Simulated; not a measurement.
Candidate structures and what became of them. W(O)2(OH). Multiplicity 2 throughout.

Start A:

```xyz
5

W      0.2409     0.4224     0.8475
O      1.6783     0.4224    -0.0507
O     -0.4780     1.6676    -0.0510
O     -0.5231    -0.9008    -0.1073
H     -0.9182    -1.6116    -0.6384
```
Charge 0, spin multiplicity 2.

Method: PBE/def2-TZVP with def2 ECPs, unrestricted.

```
                                                 start                                                                                                                                       first stationary point                                final structure  point group  ΔE (kcal/mol)
-  ---------------------------------------------------  -----------------------------------------------------------------------------------------------------------------------------------------------------------  ---------------------------------------------  -----------  -------------
A  ligands placed rigidly round W1: trigonal pyramidal  first-order saddle (Cs; pyramidal, angles summing to 344°; against the end: sorted bond angles differing by up to 13°; H–O–W–O torsions 67° against 0/138°)  same bonds, pyramidal, angles summing to 347°           C1            0.0
B                    pyramidal, angles summing to 284°                                                                                                                                                      minimum  same bonds, pyramidal, angles summing to 347°           C1            0.0
C     ligands placed rigidly round W1: trigonal planar  first-order saddle (Cs; pyramidal, angles summing to 344°; against the end: sorted bond angles differing by up to 13°; H–O–W–O torsions 67° against 0/138°)  same bonds, pyramidal, angles summing to 347°           C1            0.0
D                                      trigonal planar                                                                                                                                                      minimum  same bonds, pyramidal, angles summing to 347°           C1            0.0
E            ligands placed rigidly round W1: T-shaped                                                                                                                                                      minimum  same bonds, pyramidal, angles summing to 347°           C1            0.0
F                                             T-shaped                                                                                                                                                      minimum  same bonds, pyramidal, angles summing to 347°           C1            0.0
G              reference geometry (rough xTB geometry)                                                                                                                                                      minimum  same bonds, pyramidal, angles summing to 347°           C1            0.0
```

A symmetric start tends to keep its symmetry and may stop on a saddle point; such points were followed down their imaginary modes. ΔE is the electronic energy of the final structure above the lowest one found. Bonds are judged by distance (1.2 times the sum of covalent radii, 1.32 for bridging hydrogen, 1.5 where pieces are held stiffly; atoms across a flat four-ring of two O, N, S or halogen bridges, and doubly bridged s-block atoms, are not joined). These are local relaxations, not a global search.
Spin–orbit coupling is left out, which matters for heavy atoms. The multiplicity was held at 2; other spin states were not compared, and one may lie lower.
